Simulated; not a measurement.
Task: Species: neutral meitnerium. Configuration: [Rn] 5f14 6d7 7s2 (a chosen configuration; the ground configuration is not known). Method: Dirac Kohn-Sham, RPBE, spin-unpolarised, spherical densities, finite nucleus; open shells fill j = l - 1/2 first; Fermi nuclear charge, rms radius 6.02 fm (estimated from 0.836 A^(1/3) + 0.57 fm); computed with a radial shooting solver on a logarithmic mesh with Libxc functionals. Some entries of the table are withheld. Estimate them.

orbital,occ.,eigenvalue (eV),r(max) (bohr),<r> (bohr)
1s1/2,2,-177786.1,0.005676,(1)
2s1/2,2,-35637.19,0.03651,0.04245
2p1/2,2,-34681.02,0.02424,0.03319
2p3/2,4,-25385.59,0.03572,0.04605
3s1/2,2,-9466.791,0.1047,0.1121
3p1/2,2,-9001.647,0.09546,0.1038
3p3/2,4,-6768.753,0.1178,0.1267
3d3/2,4,-6038.035,0.08923,0.1082
3d5/2,6,-5643.262,0.09476,0.1145
4s1/2,2,-2654.622,0.2319,0.2407
4p1/2,2,(2),0.2262,0.2364
4p3/2,4,(3),0.2673,0.2785
4d3/2,4,-1447.832,0.2533,0.2703
4d5/2,6,-1343.290,0.2641,0.2817
4f5/2,6,(4),0.2168,0.2615
4f7/2,8,(5),0.2214,0.2669
5s1/2,2,-663.3218,(6),0.4794
5p1/2,2,-564.2593,0.4693,0.4886
5p3/2,4,-388.7846,0.5476,0.5731
5d3/2,4,(7),0.5690,0.6109
5d5/2,6,(8),0.5917,0.6372
6s1/2,2,-110.4602,0.9349,1.003
6p1/2,2,-76.6046,0.9886,1.082
5f5/2,6,-51.4428,0.6492,(9)
5f7/2,8,-46.5336,0.6625,(10)
6p3/2,4,-43.2706,1.190,1.331
7s1/2,2,-7.9180,2.285,2.711
6d3/2,4,-6.9855,1.488,1.899
6d5/2,3,-4.8126,1.590,2.090

Result: 
(1) 1s1/2 <r> (bohr): 0.01034
(2) 4p1/2 eigenvalue (eV): -2429.005
(3) 4p3/2 eigenvalue (eV): -1800.149
(4) 4f5/2 eigenvalue (eV): -880.1111
(5) 4f7/2 eigenvalue (eV): -849.7213
(6) 5s1/2 r(max) (bohr): 0.4641
(7) 5d3/2 eigenvalue (eV): -244.2418
(8) 5d5/2 eigenvalue (eV): -219.0111
(9) 5f5/2 <r> (bohr): 0.7681
(10) 5f7/2 <r> (bohr): 0.7877

Timing: the calculation behind this took 0.2 s of wall time on one thread (processor not recorded).
